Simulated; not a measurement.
Reaction (formal loss of a carbene): `C[O][In]([CH3])[F]` → `[CH2]` (triplet) + `[CH3][In]([OH])[F]`

Computed with an electronic-structure code on PBE0-D4/def2-TZVP structures; ΔE is electronic, products minus reactants. CCSD(T)/CBS is the MP2 limit (def2-TZVPP, def2-QZVPP) plus CCSD(T) − MP2 in def2-TZVPP, frozen cores. This one scheme is used for every species. DFT in def2-TZVPP. B3LYP here is the variant with VWN-RPA as its local correlation; programs differ in this. Triplets are unrestricted, without spin–orbit coupling. def2 core potentials past Kr. For In outer-core shells are correlated without core-valence functions, which leaves a few kJ/mol of doubt a bond. Each species was taken in one conformer, which may not be the lowest.

Question: Is it downhill or uphill in electronic energy at CCSD(T)/CBS, and by how much? (An estimate is asked.)

Answer: Computed: Uphill: ΔE = +3.94 eV.

Question: What do these levels give: B3LYP-D4, r2SCANh-D4, PBE-QIDH, BLYP, LC-ωPBE, RPA@PBE/def2-TZVPP? (An estimate is asked.)

Answer: the program gave: B3LYP-D4 3.94, r2SCANh-D4 3.72, PBE-QIDH 3.90, BLYP 3.83, LC-ωPBE 3.84, RPA@PBE/def2-TZVPP 3.83 eV.

Largest T1 diagnostic among the species: 0.016.

From BLYP to BHLYP (50 % exact exchange), in def2-TZVPP and without D4, ΔE moves by −0.08 eV. Leaving LDA and LC-ωPBE aside and taking each functional with its dispersion term where it has one, the values, not all of them listed here, spread over 0.42 eV, from r2SCAN0-D4 to ωB97X-V. LDA lies +0.74 eV from PBE without D4.

Wall-clock times of runs on species here (3 to 11 atoms): LC-wPBE/def2-TZVPP single point (2 runs), 0.55 to 2.4 s each; r2SCAN0-D4/def2-TZVPP single point (3 runs), 0.81 to 5.5 s each; MP2/def2-QZVPP single point (2 runs), 18 to 23 s each; CCSD(T)/def2-TZVPP single point (3 runs), 1 s to 5.6 min each. They ran on 2 to 4 threads of AMD EPYC 7R13 or Arm Neoverse V2 (where recorded). Some hosts were shared, and the program was a development build.
